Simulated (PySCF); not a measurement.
# Heteronuclear NMR

Numbering as in the mapped SMILES `[CH3:1][O:2][C@:3]1([C:4]([CH3:5])=[O:6])[CH2:7][SiH2:8]1`. Hydrogens are named by the atom that carries them. Ha(C7), Ha(Si8) are pro-R; Hb(C7), Hb(Si8) are pro-S.

All values are calculated (PySCF 2.14.0 with density-fitted response routines): GFN2-xTB structure, NMR shieldings at PBE0/pcSseg-1/GIAO. Isolated molecule, equivalent nuclei averaged, a single conformation, non-relativistic.

**Question.** Predict the 29Si NMR data.

**Answer.** 
```
atoms                                       environment  σ (ppm)  δ (ppm)
  Si8  silicon bonded to 2 C, 2 H, in a 3-membered ring    448.5    -88.7
```

Shieldings were converted by a linear fit to measured shifts: 29Si: δ = 279.94 − 0.822σ (rms 8.9 ppm, 72 shifts, 25.8 ppm with the 6 outliers that the fit left out vs TMS, solution or neat liquid). Occasional misses reach two or three times the rms, and more in compound classes unlike the fitted ones.

On a 300 MHz spectrometer 29Si resonates near 59.6 MHz, so 1 ppm is 59.6 Hz.

**Question.** Predict the 17O NMR data.

**Answer.** 
| atoms | environment | σ (ppm) | δ (ppm) |
| --- | --- | --- | --- |
| O6 | ketone oxygen | -248.1 | 492.7 |
| O2 | ether oxygen | 301.0 | -7.4 |

Shieldings were converted by a linear fit to measured shifts: 17O (scatter 10.7 ppm rms, 12.2 ppm with the 3 outliers that the fit left out vs liquid water, solution or neat liquid). A few per cent of atoms miss by over 2 rms, more outside the fitted compound classes.

On a 600 MHz spectrometer 17O resonates near 81.3 MHz, so 1 ppm is 81.3 Hz.

The PBE0/pcSseg-1 NMR shielding run behind this (18 atoms in its input) needed 1.7 min of wall time on one thread of Intel Xeon at 2.5 GHz, with a peak memory of 0.9 GiB. The host was shared with other jobs.
